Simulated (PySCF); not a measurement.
A survey of 33S NMR shifts

No solvent model, non-relativistic Hamiltonian, equivalent nuclei averaged, single conformer. PBE0/pcSseg-1 with gauge-including orbitals; coordinates at the GFN2-xTB level; PySCF.

Shieldings were converted by a linear fit to measured shifts: 33S (scatter 33.3 ppm rms vs sulfate, solution or neat liquid). Occasional misses reach two or three times the rms, and more in compound classes unlike the fitted ones.

Q: Give the 33S shifts of `C=C(C)[PH](=S)C(=C)C`, `CC1=CC[P@](C)(=S)C1`, `C=C[C@@H]1[C@@H](C)C[P@H]1=S`, `CC1=C[P@@](C)(=S)CC1`.

A: 
```
                    compound         environment  δ (ppm)
        C=C(C)[PH](=S)C(=C)C  sulfur bonded to P     -573
         CC1=CC[P@](C)(=S)C1  sulfur bonded to P     -517
C=C[C@@H]1[C@@H](C)C[P@H]1=S  sulfur bonded to P     -501
        CC1=C[P@@](C)(=S)CC1  sulfur bonded to P     -497
```

Q: Match the shifts -67, -357, -506, -574 ppm to `CC[C@@H](C)P1(=S)C=C1`, `CC[P@@]1(=S)C=C1OC`, `C=C[C@@H](F)c1nccs1`, `CSCP=C=C(C)C`.

A: -67: C=C[C@@H](F)c1nccs1 (aromatic ring sulfur); -357: CSCP=C=C(C)C (sulfide sulfur); -506: CC[P@@]1(=S)C=C1OC (sulfur bonded to P); -574: CC[C@@H](C)P1(=S)C=C1 (sulfur bonded to P).

Cost: 8 timed runs behind this (PBE0/pcSseg-1 NMR shielding; inputs of 15 to 19 atoms) needed 30 s to 1.8 min of wall time each (median 47 s), on one thread of various Arm Neoverse processors (where recorded). Some hosts were shared with other jobs.
